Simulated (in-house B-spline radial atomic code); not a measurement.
The outermost shell (largest non-relativistic mean radius) with and without relativity; Dirac values are averaged over j. Computed with a B-spline radial code for spherical atoms: non-relativistic Hartree-Fock and Dirac-Hartree-Fock, averages of the configuration (point nuclei without relativity, finite nuclei with it).

For ions that NIST doesn't list, the configuration is carried over from the isoelectronic series.

```tsv
ion	configuration	outermost shell	radius non-relativistic (bohr)	radius Dirac (bohr)	radius change (%)	level non-relativistic (eV)	level Dirac (eV)	spin-orbit splitting (eV)
Be+	[He] 2s1	2s	2.28	2.2796	-0.019481	-18.127	-18.13	-
Si+	[Ne] 3s2 3p1	3p	2.4701	2.4702	0.0039453	-15.942	-15.931	0.037774
V+	[Ar] 3d4	?	?	?	?	?	?	?
Pr+	[Xe] 4f3 6s1	6s	4.5007	4.3134	-4.1616	-9.466	-9.8834	-
Ac+	[Rn] 7s2	7s	4.521	4.1095	-9.1009	-9.679	-10.698	-
Ds+	[Rn] 5f14 6d7 7s2	?	?	?	?	?	?	?
Mc+	[Rn] 5f14 6d10 7s2 7p2	7p	3.1891	2.9603	-7.1752	-13.797	-14.864	6.7978
```

Task: Fill in the row of V+.

Result: outermost shell: 3d; radius non-relativistic (bohr): 1.4884; radius Dirac (bohr): 1.4976; radius change (%): 0.615; level non-relativistic (eV): -14.796; level Dirac (eV): -14.687; spin-orbit splitting (eV): 0.053819.

Task: Fill in the row of Ds+.

Result: outermost shell: 7s; radius non-relativistic (bohr): 3.264; radius Dirac (bohr): 2.499; radius change (%): -23.438; level non-relativistic (eV): -13.720; level Dirac (eV): -19.799.

Run times: 14 timed runs behind this took 0.02 to 3.2 s of wall time each (median 0.29 s), on one thread (processor not recorded).
